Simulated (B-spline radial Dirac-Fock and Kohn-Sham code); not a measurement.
# Magnetic form factor of the 4f shell of At³¹⁺

System: astatine as At³¹⁺ in the configuration 1s2 2s2 2p6 3s2 3p6 3d10 4s2 4p6 4d10 4f8.

The run's input, task.json:

```json
{"items": [{
  "Z": 85,
  "q": 31,
  "cfg": [[1, 0, 2], [2, 0, 2], [2, 1, 6], [3, 0, 2], [3, 1, 6], [3, 2, 10], [4, 0, 2], [4, 1, 6], [4, 2, 10], [4, 3, 8]],
  "A": 210,
  "rrms": 5.5391,
  "do": ["scatter"],
  "s": [0.0, 0.05, 0.1, 0.15, 0.2, 0.25, 0.3, 0.35, 0.4, 0.45, 0.5, 0.6, 0.7, 0.8, 0.9, 1.0, 1.1, 1.2, 1.4, 1.6, 1.8, 2.0, 2.5, 3.0, 3.5, 4.0, 5.0, 6.0],
  "pz": [0, 0.1, 0.2, 0.3, 0.4, 0.5, 0.6, 0.8, 1.0, 1.2, 1.4, 1.6, 1.8, 2.0, 2.5, 3.0, 4.0, 5.0, 7.0, 10.0, 15.0, 20.0, 30.0, 40.0, 60.0, 100.0],
  "hv_scatter": [1000, 8047.8, 17479.3, 20000, 30000, 50000, 100000, 200000]
}]}
```

Command: `python xray_run.py task.json out`

Calculated with a radial finite-basis atomic code, using Dirac-Fock orbitals of the configuration average with a finite nucleus. ⟨j_K⟩ is the integral of the 4f radial density with the spherical Bessel function j_K(4πsr), s = sin θ/λ.

Hund's rules give S = 3, L = 3, J = 6 for 4f8, so g = 1.500, and the dipole approximation is F = ⟨j0⟩ + C₂⟨j2⟩ with C₂ = (2 − g)/g = 0.333.

| s (Å⁻¹) | ⟨j0⟩ | ⟨j2⟩ | ⟨j4⟩ | ⟨j6⟩ | F (dipole) |
| --- | --- | --- | --- | --- | --- |
| 0 | 1.0000 | 0.0000 | 0.0000 | 0.0000 | 1.0000 |
| 0.05 | 0.9972 | 0.0011 | 0.0000 | 0.0000 | 0.9975 |
| 0.1 | 0.9887 | 0.0045 | 0.0000 | 0.0000 | 0.9902 |
| 0.15 | 0.9746 | 0.0101 | 0.0000 | 0.0000 | 0.9780 |
| 0.2 | 0.9554 | 0.0177 | 0.0001 | 0.0000 | 0.9613 |
| 0.25 | 0.9311 | 0.0271 | 0.0003 | 0.0000 | 0.9402 |
| 0.3 | 0.9023 | 0.0382 | 0.0006 | 0.0000 | 0.9151 |
| 0.35 | 0.8694 | 0.0507 | 0.0011 | 0.0000 | 0.8863 |
| 0.4 | 0.8329 | 0.0643 | 0.0019 | 0.0000 | 0.8543 |
| 0.45 | 0.7933 | 0.0787 | 0.0029 | 0.0001 | 0.8195 |
| 0.5 | 0.7512 | 0.0936 | 0.0042 | 0.0001 | 0.7824 |
| 0.6 | 0.6618 | 0.1238 | 0.0081 | 0.0003 | 0.7031 |
| 0.7 | 0.5692 | 0.1526 | 0.0136 | 0.0008 | 0.6200 |
| 0.8 | 0.4774 | 0.1781 | 0.0209 | 0.0016 | 0.5368 |
| 0.9 | 0.3898 | 0.1990 | 0.0297 | 0.0028 | 0.4562 |
| 1 | 0.3091 | 0.2143 | 0.0398 | 0.0046 | 0.3805 |
| 1.1 | 0.2369 | 0.2237 | 0.0507 | 0.0071 | 0.3115 |
| 1.2 | 0.1743 | 0.2274 | 0.0619 | 0.0102 | 0.2501 |
| 1.4 | 0.0779 | 0.2197 | 0.0831 | 0.0185 | 0.1511 |
| 1.6 | 0.0162 | 0.1973 | 0.1001 | 0.0288 | 0.0820 |

Radial moments of the shell: ⟨r²⟩ = 0.1548, ⟨r⁴⟩ = 0.03948, ⟨r⁶⟩ = 0.01510 in powers of bohr.
